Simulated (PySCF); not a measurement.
Zero-point energy (kcal/mol) of eight boron compounds: PBE-D3(BJ) beside PBE0-D3(BJ), computed with PySCF for isolated molecules in the bases named; differences from unrounded values. The eight are the first of their class met in an unordered collection, after screening for sound electronic states; none was chosen by its value. Each level has its own optimised geometry.

```
molecule                                                                                                                      basis  PBE0-D3(BJ)  PBE-D3(BJ)  difference
-------------------------------------------------------------------------------------------------------------------------  --------  -----------  ----------  ----------
B(H)(Me)2(SH2) (C2H9BS), SMILES CBC.S (of its parts, which are bonded in the computed structure), neutral, multiplicity 1  def2-SVP        65.86       63.82       -2.04
B(Br)(vinyl)(NH2) (C2H5BBrN), SMILES BrB(C=C)N                                                                             def2-SVP        47.13           …           …
B(AsH2)(Me)2 (C2H8AsB), SMILES CB(C)[AsH2]                                                                                 def2-SVP        58.16       56.28       -1.88
BClBr₂, SMILES ClB(Br)Br                                                                                                   def2-SVP         4.21        4.06       -0.15
B(CCH)(Me)(OMe) (C4H7BO), SMILES B(C)(OC)C#C                                                                               def2-SVP        64.63       62.48       -2.15
B(All)(H)2 (C₃H₇B), SMILES BCC=C                                                                                           def2-SVP        56.25       54.43       -1.82
C₂H₆BBrO, SMILES BrBOCC                                                                                                    def2-SVP        53.38           …           …
B(CCH)(Cl)(Me) (C3H4BCl), SMILES C#CB(C)Cl                                                                                 def2-SVP        38.24           …           …
```

Task: What belongs in the gaps? (The exact figures need the calculation; the answer reports its results.)

Result: 
- C₂H₆BBrO, SMILES BrBOCC, PBE-D3(BJ): 51.60
- C₂H₆BBrO, SMILES BrBOCC, difference: -1.78
- B(Br)(vinyl)(NH2) (C2H5BBrN), SMILES BrB(C=C)N, PBE-D3(BJ): 45.56
- B(Br)(vinyl)(NH2) (C2H5BBrN), SMILES BrB(C=C)N, difference: -1.57
- B(CCH)(Cl)(Me) (C3H4BCl), SMILES C#CB(C)Cl, PBE-D3(BJ): 37.00
- B(CCH)(Cl)(Me) (C3H4BCl), SMILES C#CB(C)Cl, difference: -1.24

PBE-D3(BJ) lies below PBE0-D3(BJ) in 8 and above it in 0 of the eight; the mean signed difference is -1.58 and the largest -2.15 kcal/mol.
